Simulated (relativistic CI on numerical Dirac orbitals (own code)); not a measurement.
# Inner-shell lines of Rg99+

Method of calculation: Dirac-Coulomb-Breit CI, orbitals from a KLI potential per configuration, model QED (radiative potential, 1s self-energy scaled to tabulated hydrogen-like ionisation energies up to Z = 110 and extrapolated), valence Slater integrals scaled by 0.9 (own radial code, finite nucleus).

CI space (outside the closed core 1s2 2p6): 2s2.3s2, 2s.3s2.3p, 2s.3s2.4p, 2s2.3s.3p, 2s.3s.3p2, 2s.3s.3p.4p. Levels of other configurations are missing.

The table holds the strongest lines. The upper levels have an inner-shell vacancy. Auger decay, open to those above the ionisation limit, is not computed, and radiative decays to configurations outside the model are missing too. Absolute energies can be off by a few tenths of a per cent, and at this charge the scaling can make term splittings too narrow, so close lines can change order. LS names give the leading component, which can be well under half, for lower levels too. Brackets number the levels in order of energy.

```tsv
λ (Å)	Upper	Lower	A (s⁻¹)	gA (s⁻¹)
0.421045	2s.3s.3p2 5P_1 [8]	2s2.3s.3p 3P°_1 [3]	3.29e+15	9.88e+15
0.421033	2s.3s.3p2 5P_2 [12]	2s2.3s.3p 3P°_2 [4]	1.55e+15	7.74e+15
0.420996	2s.3s.3p2 3D_2 [15]	2s2.3s.3p 1P°_1 [5]	1.27e+15	6.34e+15
0.420686	2s.3s.3p2 3D_3 [13]	2s2.3s.3p 3P°_2 [4]	3.30e+15	2.31e+16
0.420677	2s.3s2.3p 3P°_1 [6]	2s2.3s2 1S_0 [1]	3.33e+15	9.99e+15
0.420669	2s.3s.3p2 5P_1 [8]	2s2.3s.3p 3P°_0 [2]	1.66e+15	4.98e+15
0.420635	2s.3s.3p2 1P_1 [17]	2s2.3s.3p 1P°_1 [5]	2.87e+15	8.60e+15
0.420535	2s.3s.3p2 3P_1 [14]	2s2.3s.3p 3P°_2 [4]	2.52e+15	7.55e+15
0.420168	2s.3s.3p2 3D_2 [15]	2s2.3s.3p 3P°_2 [4]	1.18e+15	5.90e+15
0.420083	2s.3s.3p2 1D_2 [19]	2s2.3s.3p 1P°_1 [5]	1.93e+15	9.63e+15
0.419995	2s.3s.3p2 3P_0 [9]	2s2.3s.3p 3P°_1 [3]	4.70e+15	4.70e+15
0.382845	2s.3s.3p2 3D_2 [15]	2s2.3s.3p 3P°_1 [3]	1.43e+15	7.14e+15
0.382838	2s.3s.3p2 3P_1 [14]	2s2.3s.3p 3P°_0 [2]	1.24e+15	3.71e+15
0.382455	2s.3s2.3p 1P°_1 [11]	2s2.3s2 1S_0 [1]	1.71e+15	5.12e+15
0.382407	2s.3s.3p2 1P_1 [23]	2s2.3s.3p 1P°_1 [5]	2.17e+15	6.52e+15
0.382274	2s.3s.3p2 3P_2 [21]	2s2.3s.3p 3P°_2 [4]	2.19e+15	1.10e+16
0.321801	2s.3s.3p.4p 3D_2 [30]	2s2.3s.3p 3P°_1 [3]	1.15e+15	5.75e+15
0.321326	2s.3s.3p.4p 3D_3 [45]	2s2.3s.3p 3P°_2 [4]	1.19e+15	8.36e+15
0.321211	2s.3s2.4p 3P°_1 [26]	2s2.3s2 1S_0 [1]	1.25e+15	3.75e+15
0.320911	2s.3s.3p.4p 3D_2 [51]	2s2.3s.3p 1P°_1 [5]	8.65e+14	4.32e+15
```

Cost: the run behind this took 0.2 s of wall time on one thread (processor not recorded).
